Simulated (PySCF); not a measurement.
Compound: C7H13N.
Z-matrix (Å and degrees, GFN2-xTB geometry), rows numbered from 1:
```
C 
N   1  1.2497
C   2  1.4357  1  120.23
C   3  1.5171  2  108.95  1   112.96
C   4  1.5012  3  113.66  2  -102.11
C   4  1.3319  3  121.71  2    76.34
C   6  1.5027  4  122.02  3    -2.56
C   6  1.5042  4  123.09  3   177.26
H   1  1.0804  2  118.69  3  -178.13
H   1  1.0981  2  124.46  3     2.34
H   3  1.1021  2  112.20  1    -8.50
H   3  1.0934  2  107.28  1  -127.94
H   5  1.0897  4  109.40  3    44.61
H   5  1.0913  4  110.63  3   -73.93
H   5  1.0851  4  112.07  3   164.44
H   7  1.0875  6  109.95  4  -152.35
H   7  1.0914  6  110.41  4    88.75
H   7  1.0854  6  111.01  4   -32.10
H   8  1.0874  6  109.88  4  -155.38
H   8  1.0907  6  110.45  4    85.65
H   8  1.0868  6  111.81  4   -35.17
```

The calculation used PBE0/pcSseg-1 in PySCF (dipole) on a GFN2-xTB geometry, gas phase.

Masses are those of the commonest isotopes; rigid-rotor values at the optimised geometry. The values belong to one conformer with, in the numbering `[CH2:1]=[N:2][CH2:3][C:4]([CH3:5])=[C:6]([CH3:7])[CH3:8]`, C1–N2–C3–C4 113°, N2–C3–C4–C5 -102°.

**Question.** What are A, B and C (GHz)?

**Answer.** Ia = 162.04, Ib = 366.72, Ic = 468.46 u·Å²; 505379 MHz·u·Å²/I gives 3119, 1378 and 1079 MHz, that is A = 3.1188, B = 1.3781, C = 1.0788 GHz.

**Question.** Classify the top.

**Answer.** An asymmetric top. Ray's parameter κ = (2B − A − C)/(A − C) = -0.707; −1 is the prolate and +1 the oblate limit.

**Question.** Is it planar, by Δ = Ic − Ia − Ib?

**Answer.** Not planar: Δ = Ic − Ia − Ib = -60.31 u·Å². For a rigid frame Δ = −2 Σ m c², so Σ m c² = 30.15 u·Å² lies off the ab plane: 12.23 from hydrogen and 17.92 from heavier atoms. The atom farthest from that plane is 1.60 Å away.

**Question.** Give the other two planar moments, Paa and Pbb, and the rms extents of the mass along the axes.

**Answer.** Paa = Σ m a² = (Ib + Ic − Ia)/2 = 336.57 and Pbb = Σ m b² = (Ia + Ic − Ib)/2 = 131.89 u·Å². With the mass M = 111.10 u, the rms extents √(P/M) along a, b and c are 1.74, 1.09, 0.52 Å.

**Question.** Give the coordinates in the principal-axis frame, origin at the centre of mass.

**Answer.** The sense of each axis is arbitrary; atoms in the order of the calculation.
```
atom  mass (u)   a (Å)   b (Å)   c (Å)
  C1    12.000   2.859   0.116   0.597
  N2    14.003   1.784   0.623   0.209
  C3    12.000   1.034   0.005  -0.848
  C4    12.000  -0.270  -0.524  -0.283
  C5    12.000  -0.269  -2.008  -0.053
  C6    12.000  -1.289   0.285   0.002
  C7    12.000  -1.193   1.775  -0.164
  C8    12.000  -2.616  -0.212   0.507
  H9     1.008   3.388   0.585   1.415
 H10     1.008   3.318  -0.779   0.158
 H11     1.008   1.590  -0.818  -1.327
 H12     1.008   0.833   0.776  -1.597
 H13     1.008   0.667  -2.300   0.424
 H14     1.008  -0.341  -2.544  -1.001
 H15     1.008  -1.085  -2.322   0.589
 H16     1.008  -1.866   2.270   0.533
 H17     1.008  -1.485   2.065  -1.175
 H18     1.008  -0.183   2.124   0.024
 H19     1.008  -3.396   0.505   0.265
 H20     1.008  -2.591  -0.328   1.592
 H21     1.008  -2.883  -1.169   0.066
```

**Question.** List the rotational levels J(Ka,Kc) to J = 5 (cm⁻¹).

**Answer.** Above 0(0,0):
J = 1: 1(0,1) 0.0820, 1(1,1) 0.1400, 1(1,0) 0.1500
J = 2: 2(0,2) 0.2447, 2(1,2) 0.2939, 2(1,1) 0.3239, 2(2,1) 0.4981, 2(2,0) 0.4993
J = 3: 3(0,3) 0.4859, 3(1,3) 0.5241, 3(1,2) 0.5839, 3(2,2) 0.7439, 3(2,1) 0.7497, 3(3,1) 1.0599, 3(3,0) 1.0600
J = 4: 4(0,4) 0.8028, 4(1,4) 0.8299, 4(1,3) 0.9291, 4(2,3) 1.0708, 4(2,2) 1.0875, 4(3,2) 1.3898, 4(3,1) 1.3905, 4(4,1) 1.8293, 4(4,0) 1.8293
J = 5: 5(0,5) 1.1927, 5(1,5) 1.2103, 5(1,4) 1.3577, 5(2,4) 1.4780, 5(2,3) 1.5145, 5(3,3) 1.8028, 5(3,2) 1.8052, 5(4,2) 2.2417, 5(4,1) 2.2418, 5(5,1) 2.8068, 5(5,0) 2.8068

**Question.** Predict some low-J microwave lines.

**Answer.** The dipole components are |μa| = 0.30 D, |μb| = 1.08 D, |μc| = 0.33 D. The squared components, which scale the intensities, stand as 0.08 : 1.00 : 0.09 (a : b : c). Some lines, for components of 0.1 D or more:

| type | branch | J(Ka,Kc) | MHz | lower level (cm⁻¹) |
| --- | --- | --- | --- | --- |
| a | Q | 2(1,1) ← 2(1,2) | 898 | 0.294 |
| c | Q | 2(1,2) ← 2(0,2) | 1477 | 0.245 |
| c | Q | 1(1,1) ← 1(0,1) | 1741 | 0.082 |
| b | Q | 1(1,0) ← 1(0,1) | 2040 | 0.082 |
| b | Q | 2(1,1) ← 2(0,2) | 2375 | 0.245 |
| a | R | 1(0,1) ← 0(0,0) | 2457 | 0.000 |
| b | R | 2(0,2) ← 1(1,1) | 3138 | 0.140 |
| b | R | 1(1,1) ← 0(0,0) | 4198 | 0.000 |
| c | R | 1(1,0) ← 0(0,0) | 4497 | 0.000 |
| a | R | 2(1,2) ← 1(1,1) | 4615 | 0.140 |
| a | R | 2(0,2) ← 1(0,1) | 4878 | 0.082 |
| a | R | 2(1,1) ← 1(1,0) | 5213 | 0.150 |
| c | Q | 2(2,1) ← 2(1,1) | 5222 | 0.324 |
| b | Q | 2(2,0) ← 2(1,1) | 5257 | 0.324 |
| b | Q | 2(2,1) ← 2(1,2) | 6120 | 0.294 |
| b | R | 2(1,2) ← 1(0,1) | 6355 | 0.082 |
| c | R | 2(1,1) ← 1(0,1) | 7253 | 0.082 |
| b | R | 2(2,1) ← 1(1,0) | 10435 | 0.150 |
| c | R | 2(2,0) ← 1(1,0) | 10471 | 0.150 |
| c | R | 2(2,1) ← 1(1,1) | 10734 | 0.140 |
| b | R | 2(2,0) ← 1(1,1) | 10770 | 0.140 |

GFN2-xTB frequencies: not computed here. Constants of a rigid frame at the computed geometry: no zero-point averaging, no centrifugal distortion. A rigid rotor knows nothing of internal rotation, which can split or shift real lines. Quadrupole hyperfine structure (14N) is left out.

The PBE0/pcSseg-1 NMR shielding run behind this (21 atoms in its input) took 32 s of wall time on one thread (processor not recorded).
